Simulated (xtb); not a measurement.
xtb input (GFN2-xTB):

```bash
xtb mol.xyz --gfn 2 --sp --chrg -1 --uhf 1
```
mol.xyz:
```
3

Hg    -0.01061755    -0.20315876    -0.26076736
Br    -0.25589637     2.37141681    -1.35770337
Br     0.28016507    -1.90705393     1.95374305
```

Output:

```
-----------------------------------------------------------
     |                   =====================                   |
     |                           x T B                           |
     |                   =====================                   |
     |                         S. Grimme                         |
     |          Mulliken Center for Theoretical Chemistry        |
     |                    University of Bonn                     |
      -----------------------------------------------------------

   xtb is free software: you can redistribute it and/or modify it under
   the terms of the GNU Lesser General Public License as published by
   the Free Software Foundation, either version 3 of the License, or
   (at your option) any later version.

   xtb is distributed in the hope that it will be useful,
   but WITHOUT ANY WARRANTY; without even the implied warranty of
   MERCHANTABILITY or FITNESS FOR A PARTICULAR PURPOSE.  See the
   GNU Lesser General Public License for more details.

   Cite this work as:
   * C. Bannwarth, E. Caldeweyher, S. Ehlert, A. Hansen, P. Pracht,
     J. Seibert, S. Spicher, S. Grimme, WIREs Comput. Mol. Sci., 2020, 11,
     e01493. DOI: 10.1002/wcms.1493

   for GFN2-xTB:
   * C. Bannwarth, S. Ehlert and S. Grimme., J. Chem. Theory Comput., 2019,
     15, 1652-1671. DOI: 10.1021/acs.jctc.8b01176
   for GFN1-xTB:
   * S. Grimme, C. Bannwarth, P. Shushkov, J. Chem. Theory Comput., 2017,
     13, 1989-2009. DOI: 10.1021/acs.jctc.7b00118
   for GFN0-xTB:
   * P. Pracht, E. Caldeweyher, S. Ehlert, S. Grimme, ChemRxiv, 2019, preprint.
     DOI: 10.26434/chemrxiv.8326202.v1
   for GFN-FF:
   * S. Spicher and S. Grimme, Angew. Chem. Int. Ed., 2020, 59, 15665-15673.
     DOI: 10.1002/anie.202004239

   for ALPB and GBSA implicit solvation:
   * S. Ehlert, M. Stahn, S. Spicher, S. Grimme, J. Chem. Theory Comput.,
     2021, 17, 4250-4261. DOI: 10.1021/acs.jctc.1c00471

   for ddCOSMO and CPCM-X implicit solvation:
   * M. Stahn, S. Ehlert, S. Grimme, J. Phys. Chem. A,
     2023, XX, XXXX-XXXX. DOI: 10.1021/acs.jpca.3c04382

   for DFT-D4:
   * E. Caldeweyher, C. Bannwarth and S. Grimme, J. Chem. Phys., 2017,
     147, 034112. DOI: 10.1063/1.4993215
   * E. Caldeweyher, S. Ehlert, A. Hansen, H. Neugebauer, S. Spicher,
     C. Bannwarth and S. Grimme, J. Chem. Phys., 2019, 150, 154122.
     DOI: 10.1063/1.5090222
   * E. Caldeweyher, J.-M. Mewes, S. Ehlert and S. Grimme, Phys. Chem. Chem. Phys.
     2020, 22, 8499-8512. DOI: 10.1039/D0CP00502A

   for sTDA-xTB:
   * S. Grimme and C. Bannwarth, J. Chem. Phys., 2016, 145, 054103.
     DOI: 10.1063/1.4959605

   in the mass-spec context:
   * V. Asgeirsson, C. Bauer and S. Grimme, Chem. Sci., 2017, 8, 4879.
[...]
        13                          0.2212290               6.0199
        14                          0.2213038               6.0220
       ...                                ...                  ...
        22                          0.8662625              23.5722
      -------------------------------------------------------------
                  HL-Gap            0.2200814 Eh            5.9887 eV
             Fermi-level           -0.1391209 Eh           -3.7857 eV

 SCC (total)                   0 d,  0 h,  0 min,  0.006 sec
 SCC setup                      ...        0 min,  0.000 sec (  2.960%)
 Dispersion                     ...        0 min,  0.000 sec (  1.063%)
 classical contributions        ...        0 min,  0.000 sec (  0.515%)
 integral evaluation            ...        0 min,  0.001 sec ( 15.974%)
 iterations                     ...        0 min,  0.003 sec ( 51.479%)
 molecular gradient             ...        0 min,  0.001 sec ( 22.027%)
 printout                       ...        0 min,  0.000 sec (  5.686%)

         :::::::::::::::::::::::::::::::::::::::::::::::::::::
         ::                     SUMMARY                     ::
         :::::::::::::::::::::::::::::::::::::::::::::::::::::
         :: total energy              -9.298175168646 Eh    ::
         :: gradient norm              0.035336597930 Eh/a0 ::
         :: HOMO-LUMO gap              5.988718933690 eV    ::
         ::.................................................::
         :: SCC energy                -9.298401709933 Eh    ::
         :: -> isotropic ES            0.111459718429 Eh    ::
         :: -> anisotropic ES         -0.002338495602 Eh    ::
         :: -> anisotropic XC         -0.011650563926 Eh    ::
         :: -> dispersion             -0.002310102331 Eh    ::
         :: repulsion energy           0.000226541287 Eh    ::
         :: add. restraining           0.000000000000 Eh    ::
         :: total charge              -1.000000000000 e     ::
         :::::::::::::::::::::::::::::::::::::::::::::::::::::

           -------------------------------------------------
          |                Property Printout                |
           -------------------------------------------------

    * Orbital Energies and Occupations

         #    Occupation            Energy/Eh            Energy/eV
      -------------------------------------------------------------
         1        2.0000           -0.6683583             -18.1870
         2        2.0000           -0.6679157             -18.1749
         3        2.0000           -0.3241905              -8.8217
         4        2.0000           -0.2587649              -7.0414
         5        2.0000           -0.2457386              -6.6869
         6        2.0000           -0.2452785              -6.6744
         7        2.0000           -0.2390497              -6.5049
         8        2.0000           -0.2388219              -6.4987
         9        1.0000           -0.1794297              -4.8825 (HOMO)
        10                          0.0406517               1.1062 (LUMO)
        11                          0.0714832               1.9452
        12                          0.2171119               5.9079
        13                          0.2212290               6.0199
Note: The following floating-point exceptions are signalling: IEEE_DENORMAL
normal termination of xtb
        14                          0.2213038               6.0220
        15                          0.2291053               6.2343
        16                          0.2291107               6.2344
        17                          0.2293733               6.2416
        18                          0.2293786               6.2417
        19                          0.2388326               6.4990
        20                          0.2393104               6.5120
       ...                                ...                  ...
        22                          0.8662625              23.5722
      -------------------------------------------------------------
                  HL-Gap            0.2200814 Eh            5.9887 eV
             Fermi-level           -0.1391209 Eh           -3.7857 eV

     #   Z          covCN         q      C6AA      α(0)
     1  80 Hg       1.584    -0.023   306.024    30.351
     2  35 Br       0.792    -0.488   198.628    22.722
     3  35 Br       0.792    -0.488   198.628    22.722

 Mol. C6AA /au·bohr⁶  :       2083.854733
 Mol. C8AA /au·bohr⁸  :     159294.620844
 Mol. α(0) /au        :         75.795109

Wiberg/Mayer (AO) data.
largest (>0.10) Wiberg bond orders for each atom

 ---------------------------------------------------------------------------
     #   Z sym  total        # sym  WBO       # sym  WBO       # sym  WBO
 ---------------------------------------------------------------------------
     1  80 Hg   1.239 --     3 Br   0.620     2 Br   0.620
     2  35 Br   0.620 --     1 Hg   0.620
     3  35 Br   0.620 --     1 Hg   0.620
 ---------------------------------------------------------------------------

Topologies differ in total number of bonds
Writing topology from bond orders to xtbtopo.mol

molecular dipole:
                 x           y           z       tot (Debye)
 q only:       -0.022      -0.419      -0.538
   full:       -0.025      -0.487      -0.625       2.015
molecular quadrupole (traceless):
                xx          xy          yy          xz          yz          zz
 q only:       12.761       2.984     -11.087      -2.341      18.159      -1.675
  q+dip:       20.295       4.686     -17.481      -3.700      28.288      -2.814
   full:       20.946       4.792     -17.931      -3.803      28.766      -3.014

           -------------------------------------------------
          | TOTAL ENERGY               -9.298175168646 Eh   |
          | GRADIENT NORM               0.035336597930 Eh/α |
          | HOMO-LUMO GAP               5.988718933690 eV   |
           -------------------------------------------------

------------------------------------------------------------------------
------------------------------------------------------------------------
 total:
 SCF:
```
